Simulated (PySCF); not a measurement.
Electron correlation in Li (lithium, neutral)

[He] 3d1, 2D determinant (an excited configuration). Calculation: PySCF 2.14, in dyall-acv3z; the spin-free X2C one-electron Hamiltonian (Gaussian nucleus). Frozen: nothing; 3 electrons correlated; the 5 highest virtual orbitals of each spin left out.

```json
{"level": "CCSD", "correlation energy (mhartree)": "-41.34"}
{"level": "(T)", "correlation energy (mhartree)": "0.00"}
{"level": "CCSD(T)", "correlation energy (mhartree)": "-41.34"}
```

Diagnostics: T1 = 0.00044, D1 = 0.0007, largest double amplitude 0.014.

The outer electron is Rydberg-like, and this basis confines it to a smaller radius and binds it less than a complete one would.

Cost of the coupled-cluster step: roughly 2 core-seconds, for 3 correlated electrons.
